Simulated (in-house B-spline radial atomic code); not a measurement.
PBEsol excitations of Ac II (Ac+)

Method: PBEsol. Computed with an all-electron radial atomic-structure program (B-spline basis): linear response of the closed shell [Rn] 7s2 with the functional's adiabatic kernel; scalar-relativistic (spin-free one-electron X2C), finite nucleus, no spin-orbit coupling, no double excitations, S, P, D and F terms only; shells from n = 5 respond.

Spin-orbit coupling is strong here, so these LS terms don't match observed levels.

The program warns: unstable towards triplet excitations of multipole 2.

Command:
```bash
python run_td.py task.json out
```
Settings (radii: box in bohr, nucleus in fm):
```
Z                        89
electrons                88
configuration            [Rn] 7s2
hamiltonian              x2c
method                   pbesol
box_radius               41.61
rms_radius               5.66974
intervals                73
```

Run time, properties included: 2.1 s on 1 thread of Arm Neoverse N1 (shared host).

The lowest states, in the order of their Tamm-Dancoff energies; the method's threshold (minus the highest occupied level) is 9.283 eV. Labels give the largest channel, * marks a mixed state, and oscillator strengths are full-response dipole values. Measured ¹D terms are left out, since they can mix with doubly excited terms. Semilocal kernels can invert the small singlet-triplet splittings of Rydberg terms. Energies in eV:

```csv
state,full response,Tamm-Dancoff,oscillator strength,measured (J-weighted term)
7s → 6d 3D,imaginary,0.458,-,0.765
7s → 6d 1D,?,?,-,-
7s → 5f 3F,2.230,2.263,-,-
7s → 5f 1F,2.465,2.468,-,3.705
7s → 7p 3P,2.999,3.077,-,3.027
7s → 7p 1P,?,?,?,-
7s → 8s 3S,6.292,6.297,-,-
7s → 8s 1S,6.519,6.533,-,-
7s → 7d 1D,6.926,6.936,-,-
7s → 7d 3D,6.959,6.966,-,-
7s → 8p 3P,7.316,7.322,-,-
7s → 8p 1P,7.429,7.449,0.0341,-
7s → 6f 3F,7.824,7.836,-,-
7s → 6f 1F,7.826,7.836,-,-
```

Q: Where does 7s → 6d 1D lie?

A: At 1.210 eV in full response, 1.248 eV in Tamm-Dancoff.

Q: Where does 7s → 7p 1P lie?

A: At 4.243 eV in full response, 4.388 eV in Tamm-Dancoff, oscillator strength 2.26.

Q: How large is the singlet-triplet splitting of 7s → 6d (D terms) in Tamm-Dancoff?

A: 0.79 eV, from the unrounded values.
